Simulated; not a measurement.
Reactions of BFH₄SiZn, SMILES `[F][Zn][BH][SiH3]`.

Program: an electronic-structure code. Geometries: PBE0-D4/def2-TZVP. ΔE: electronic, gas phase. CCSD(T)/CBS adds triple-zeta CCSD(T) − MP2 to the extrapolated MP2 energy (def2 sets, frozen cores). This one scheme is used for every species, atoms too. Functionals use def2-TZVPP. B3LYP here is the variant with VWN-RPA as its local correlation; programs differ in this. Open shells (•) are unrestricted, without spin–orbit coupling. Spin–orbit coupling would lower the free atoms: a little for B, F, Si. def2 core potentials past Kr. Bonds to Sn, Zn are less sure, by a few kJ/mol each and by 10 to 20 or more in all where they break to atoms, as the def2 sets lack core-valence functions. Scalar relativity is left out up to krypton. Each species was taken in one conformer, which may not be the lowest.

| reaction | MP2/CBS(def2) (kJ/mol) | B3LYP-D4 (kJ/mol) | HF/CBS(def2) (kJ/mol) | r2SCAN-D4 (kJ/mol) | CCSD(T)/CBS(def2) (kJ/mol) |
| --- | --- | --- | --- | --- | --- |
| `[F][Zn][BH][SiH3]` + `NC[SiH2]S` → `NC[SiH2]S[SiH3]` + `[BH2][Zn][F]` | -82 | -71 | -69 | -69 | -71 |
| `[F][Zn][BH][SiH3]` + `BN(C)C` → `CN(C)B[SiH3]` + `[BH2][Zn][F]` | 8 | 9 | 14 | 11 | 9 |
| `[F][Zn][BH][SiH3]` → `[BH2][Zn][F]` + `[SiH2]` | 241 | 223 | 201 | 253 | 228 |
| `[F][Zn][BH][SiH3]` + `[CH3][SnH3]` → `[CH3][SnH2][BH][SiH3]` + `[F][ZnH]` | -4 | 2 | 2 | 3 | -3 |
| `[F][Zn][BH][SiH3]` + `COC(C)S` → `C[CH](S)[Zn][F]` + `COB[SiH3]` | -179 | -167 | -165 | -164 | -170 |
| `[F][Zn][BH][SiH3]` + silanol → `[SiH3]BO[SiH3]` + `[F][ZnH]` | -136 | -144 | -154 | -138 | -136 |
| `[F][Zn][BH][SiH3]` + `N=C=CN` → `N=C=CNB[SiH3]` + `[F][ZnH]` | -166 | -168 | -160 | -168 | -162 |
| `[F][Zn][BH][SiH3]` + `COCO` → `C[O][Zn][F]` + `OCB[SiH3]` | -54 | -40 | -55 | -40 | -47 |
| `[F][Zn][BH][SiH3]` + dimethyl ether → `COB[SiH3]` + `[CH3][Zn][F]` | -234 | -219 | -212 | -219 | -223 |
| `[F][Zn][BH][SiH3]` → B• + F• + 4 H• + Si• + Zn (atom) | 2245 | 2199 | 1677 | 2240 | 2210 |

Largest T1 diagnostic: 0.018, for `[F][ZnH]`.

Wall-clock times of runs on species here (3 to 15 atoms): PBE0-D4/def2-TZVPP single point (22 runs), 0.25 to 12 s each on 2 to 4 threads, plus one NVIDIA H100 GPU for one of the runs; CCSD(T)/def2-TZVPP single point (16 runs), 0.35 s to 17 min each on 2 to 4 threads, plus one NVIDIA H100 GPU for 2 of the runs. They ran on various AMD EPYC, Arm Neoverse and Intel Xeon processors (where recorded). Some hosts and some GPUs were shared, so the times are rough. The program was a development build.
